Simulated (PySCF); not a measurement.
(LiMe)2 ring, C2H6Li2.
Structure used (PBE0-D3(BJ)/def2-SVP), in Å, numbered top down from 1:
```xyz
10
C2H6Li2 angstrom
Li     0.8980    0.2645    0.5530
C      0.3296    1.3244   -1.1686
Li    -0.8982   -0.2621   -0.5511
C     -0.3268   -1.3245    1.1680
H     -0.5804    1.8436   -1.5447
H      0.8937    1.0755   -2.0916
H      0.9036    2.1740   -0.7340
H     -0.8602   -1.0691    2.1077
H     -0.9369   -2.1548    0.7450
H      0.5778   -1.8714    1.5164
```

Theory: PBE0-D3(BJ)/def2-SVP geometry optimisation, gas phase in PySCF.

(1) Which atoms are bound to Li1, and at what distances?

(2) What is the shape at Li1?

(3) Which atoms are bound to C2, and at what distances?

(4) List the angles at C2.

(5) Describe the arrangement about C2 in numbers.

(6) What are the rotational constants (commonest isotopes, rigid rotor)?

Results:

(1) 2 atoms: C4 2.098 Å, C2 2.100 Å. The nearest atom not counted as bound is Li3, at 2.17 Å.

(2) Bent: angle 117.7°.

(3) 5 atoms: H6 1.110 Å, H5 1.113 Å, H7 1.114 Å, Li3 2.099 Å, Li1 2.100 Å. The nearest atom not counted as bound is C4, at 3.59 Å.

(4) 
```csv
angle,degrees,distance of the outer atoms (Å)
Li3–C2–H7,139.8,3.04
Li1–C2–H5,137.2,3.01
Li1–C2–H6,115.5,2.77
Li3–C2–H6,111.9,2.72
H5–C2–H6,103.8,1.75
H6–C2–H7,103.5,1.75
H5–C2–H7,101.4,1.72
Li3–C2–H5,88.5,2.35
Li1–C2–H7,85.7,2.30
Li1–C2–Li3,62.3,2.17
```

(5) τ5 = (β − α)/60° = 0.04 from the two widest angles, 139.8° and 137.2° (0 for a square pyramid, 1 for a trigonal bipyramid).

(6) A = 22298, B = 4520, C = 3940 MHz: a near-prolate asymmetric top.

Point group: near C2h, missed by 0.14 Å at most; the miss may be what the optimiser left on a soft mode (Ci holds within 0.08 Å). Charge 0, singlet. Not checked by PBE0-D3(BJ)/def2-SVP frequencies.

The PBE0-D3(BJ)/def2-SVP geometry optimisation behind this (10 atoms in its input) took 12 s (wall time) on one thread (processor not recorded).
